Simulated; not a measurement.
Reactions of C$_{2}$H$_{8}$OSSn (`C[O][SnH2][S]C`).

Computed with an electronic-structure code on PBE0-D4/def2-TZVP structures; ΔE is electronic, products minus reactants. CCSD(T)/CBS is the MP2 limit (def2-TZVPP, def2-QZVPP) plus CCSD(T) − MP2 in def2-TZVPP, frozen cores. This one scheme is used for every species. Double bonds are as drawn, so ΔE can hold a change between cis and trans. DFT in def2-TZVPP. def2 core potentials past Kr. For Br, Ga, Se, Sn outer-core shells are correlated without core-valence functions, which leaves a few kJ/mol of doubt a bond. Scalar relativity is left out up to krypton. One conformer a species, not always the lowest.

```
                                                                    reaction  ωB97M-V (kJ/mol)  PBE-D4 (kJ/mol)  HF/CBS(def2) (kJ/mol)  r2SCAN-D4 (kJ/mol)
                 `C[O][SnH2][S]C` + `CC(C)Br` → `C[O][SnH2][Br]` + `CSC(C)C`               -55              -50                    -61                 -53
            `C[O][SnH2][S]C` + `C=C(O)C=N` → `C[O][SnH2][CH]=N` + `C=C(O)SC`               135              136                    150                 142
         `C[O][SnH2][S]C` + `[GaH2][SeH]` → `C[O][SnH2][SeH]` + `C[S][GaH2]`                -6               -8                     -4                  -8
                           `C[O][SnH2][S]C` + H₂S → `C[O][SnH2][SH]` + CH₃SH                -2                0                     -9                  -2
       `C[O][SnH2][S]C` + `C/C=C(\O)Cl` → `C[S][SnH2][CH3]` + `CO/C=C(\O)Cl`                75               70                     84                  76
`C[O][SnH2][S]C` + `C[SiH](O)[SiH3]` → `CO[SiH](C)[SiH3]` + `C[O][SnH2][SH]`                37               39                     24                  38
```

Give the CCSD(T)/CBS values in the same order. (An estimate is asked.)

Computed: -53, 138, -8, 0, 80, 41 kJ/mol.

Largest T1 diagnostic: 0.014, for `C[O][SnH2][CH]=N`.

Wall-clock times of runs on species here (3 to 15 atoms): PBE-D4/def2-TZVPP single point (18 runs), 0.2 to 7 s each on 2 to 4 threads, plus one NVIDIA H100 GPU for 2 of the runs; PBE0-D4/def2-TZVP vibrational analysis (11 runs), 2.9 s to 7.6 min each on 2 to 4 threads. They ran on various AMD EPYC, Arm Neoverse and Intel Xeon processors (where recorded). Some hosts and some GPUs were shared, so the times are rough. The program was a development build.
